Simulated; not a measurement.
Input:
A basis named .json is the Basis Set Exchange file of that set.

Input:
```yaml
crystal:
  periodic: [false, false, false]
  atoms:
    - {symbol: F, position_ang: [1.61414177, -0.75939650, -0.00912198]}
    - {symbol: C, position_ang: [0.70663291, 0.38027081, -0.03316302]}
    - {symbol: C, position_ang: [-0.52663378, -0.12917789, 0.01840335]}
    - {symbol: F, position_ang: [-1.63954444, 0.72176293, 0.01129491]}
    - {symbol: H, position_ang: [-0.85137075, -1.16785533, 0.06900167]}
basis:
  gaussian:
    orbitals: cc-pwCVTZ.json
total_charge: -1
magnetization: {spin_polarized: false}
correlation: {method: ccsd_t, frozen_orbitals: {C: 0, F: 0, H: 0}}
```

Question: Predict the final energy.

Answer: -276.28174 Eh (CCSD(T,full)/cc-pwCVTZ). The run takes around 60 core-seconds (rough).
